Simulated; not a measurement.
`N#C[SiH2]Cl` + `CCN` → `CCN[SiH2]Cl` + `C#N` at 298.15 K and 1 bar (ligand exchange at the Si–C bond).

Program: an electronic-structure code. Geometries: PBE0-D4/def2-TZVP. ΔE: electronic, gas phase. CBS: MP2 limit from def2 TZ/QZ plus the TZ coupled-cluster correction, frozen cores. This one scheme is used for every species. Each species was taken in one conformer, which may not be the lowest.

| species | CCSD(T)/CBS energy (Eh) | H − E (kJ/mol) | S (J/(mol·K)) |
| --- | --- | --- | --- |
| `N#C[SiH2]Cl` | -842.84721 | 87.3 | 307.3 |
| `CCN` | -135.01652 | 257.8 | 271.6 |
| `CCN[SiH2]Cl` | -884.55705 | 290.4 | 359.2 |
| `C#N` | -93.32098 | 52.4 | 201.2 |

H − E and S are ideal-gas, rigid-rotor, harmonic terms from PBE0-D4/def2-TZVP, for one conformer and one mirror image of each species. 1 Eh = 2625.50 kJ/mol, R = 8.31446 J/(mol·K).

**Question.** By hand: ΔE, ΔH, ΔS and ΔG.

**Answer.** ΔE = (-884.55705) + (-93.32098) − (-842.84721) − (-135.01652) = -0.01430 Eh = -37.5 kJ/mol. Δ(H − E) = 290.4 + 52.4 − 87.3 − 257.8 = -2.3, so ΔH = -39.8 kJ/mol. ΔS = 359.2 + 201.2 − 307.3 − 271.6 = -18.5 J/(mol·K). ΔG = -39.8 − 298.15 × (-18.5)/1000 = -34.3 kJ/mol.

**Question.** By hand: the equilibrium constant, and the temperature at which ΔG would vanish if ΔH and ΔS stayed fixed.

**Answer.** log₁₀ K = −ΔG/(RT ln 10) = 6.0. ΔG = 0 at ΔH/ΔS = 2151 K, though so small a ΔS makes that figure unsure.

ΔH outweighs TΔS. A doubt of 5 kJ/mol in ΔE shifts log₁₀ K by 0.9 here. Other conformers and mirror images would add mixing entropy, several J/(mol·K) or more a flexible species. These are equilibria of isolated gas molecules and say nothing of rates. Largest T1 diagnostic: 0.014 (customary marks: 0.02 for closed shells, 0.045 for open ones).

Wall times of runs on species here (3 to 13 atoms): PBE0-D4/def2-TZVP relaxation (4 runs), 1.3 to 38 s each; PBE0-D4/def2-TZVP vibrational analysis (4 runs), 3.6 s to 3 min each. They ran on 2 to 4 threads of Intel Xeon at 2.8 GHz (where recorded). Some hosts were shared with other jobs. The program was a development build.
